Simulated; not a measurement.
`C[N]1[AlH][CH]1[SiH3]` + `C#CO` → `C#CO[SiH3]` + `C[N]1[CH2][AlH]1` at 400 K and 1 bar (ligand exchange at the Si–C bond).

Program: an electronic-structure code. Geometries: PBE0-D4/def2-TZVP. ΔE: electronic, gas phase. CBS: MP2 limit from def2 TZ/QZ plus the TZ coupled-cluster correction, frozen cores. This one scheme is used for every species. One conformer a species, not always the lowest.

```tsv
species	CCSD(T)/CBS energy (Eh)	H − E (kJ/mol)	S (J/(mol·K))
`C[N]1[AlH][CH]1[SiH3]`	-666.65729	276.1	399.8
`C#CO`	-152.38380	102.4	264.4
`C#CO[SiH3]`	-442.69805	153.1	334.2
`C[N]1[CH2][AlH]1`	-376.37499	226.3	331.1
```

H − E and S are ideal-gas, rigid-rotor, harmonic terms from PBE0-D4/def2-TZVP, for one conformer and one mirror image of each species. 1 Eh = 2625.50 kJ/mol, R = 8.31446 J/(mol·K).

Problem. By hand: ΔE, ΔH, ΔS and ΔG.

Solution. ΔE = (-442.69805) + (-376.37499) − (-666.65729) − (-152.38380) = -0.03195 Eh = -83.9 kJ/mol. Δ(H − E) = 153.1 + 226.3 − 276.1 − 102.4 = 0.9, so ΔH = -83.0 kJ/mol. ΔS = 334.2 + 331.1 − 399.8 − 264.4 = 1.1 J/(mol·K). ΔG = -83.0 − 400 × (1.1)/1000 = -83.4 kJ/mol.

Problem. By hand: the equilibrium constant, and the temperature at which ΔG would vanish if ΔH and ΔS stayed fixed.

Solution. log₁₀ K = −ΔG/(RT ln 10) = 10.9. ΔH and −TΔS have one sign here, so there is no such temperature. One of them is within its doubt of zero, so this could turn.

The number of gas molecules stays the same, so ΔS is small and ΔH decides. A doubt of 5 kJ/mol in ΔE shifts log₁₀ K by 0.7 here. Other conformers and mirror images would add mixing entropy, several J/(mol·K) or more a flexible species. These are equilibria of isolated gas molecules and say nothing of rates. Largest T1 diagnostic: 0.015 (customary marks: 0.02 for closed shells, 0.045 for open ones).

Wall-clock times of runs on species here (5 to 13 atoms): PBE0-D4/def2-TZVP relaxation (4 runs), 3.5 to 39 s each; PBE0-D4/def2-TZVP vibrational analysis (4 runs), 10 s to 4.5 min each. They ran on 2 to 4 threads of Arm Neoverse V2 (where recorded). Some hosts were shared with other jobs. The program was a development build.
